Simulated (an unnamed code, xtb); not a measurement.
PBE against PBE0 for [TeF3]+, multiplicity 1. Each level is taken at its own relaxed geometries (xtb for GFN2-xTB; the unnamed code for the rest; where no basis is named, def2-TZVP with def2 ECPs; correlated levels with the program's default frozen cores; DFT functionals carry a dispersion term only where D3 is named).

The structure compared is the lowest at PBE0 among those that both levels reach and that pass the checks made (modes over 15 cm⁻¹, clear bonding, no singlet with degenerate open orbitals and, where defined, T1 under 0.022 for singlets or 0.03 for open shells and <S²> within 0.1 of the pure value). Its geometry at PBE0:

```xyz
4

Te    -0.1236     0.2606     0.6465
F     -1.1755    -1.0303    -0.0675
F     -0.1438     1.3247    -0.8199
F      1.4428    -0.5549     0.2410
```
Charge +1, spin multiplicity 1.

```
quantity                               GFN2-xTB    PBE   PBE0    MP2  PBE − PBE0
-------------------------------------  --------  -----  -----  -----  ----------
mean F–Te bond (Å)                        1.869  1.844  1.812  1.810      +0.032
highest mode (cm⁻¹)                         533    707    766    771         -59
harmonic zero-point energy (kcal/mol)      2.86   3.97   4.29   4.35       -0.32
```

The ab initio and DFT runs are restricted. MP2 started from a stationary point reached with PBE/def2-TZVP with def2 ECPs. Only some starts were tried; other isomers or loose complexes may lie lower. Modes are matched by rank, not by symmetry. 

PBE0 is itself an approximate functional, so these are differences between two approximations. Differences are taken before rounding.
Bonds are judged by distance (1.2 times the sum of covalent radii, 1.32 for bridging hydrogen, 1.5 where pieces are held stiffly; atoms across a flat four-ring of two O, N, S or halogen bridges, and doubly bridged s-block atoms, are not joined).
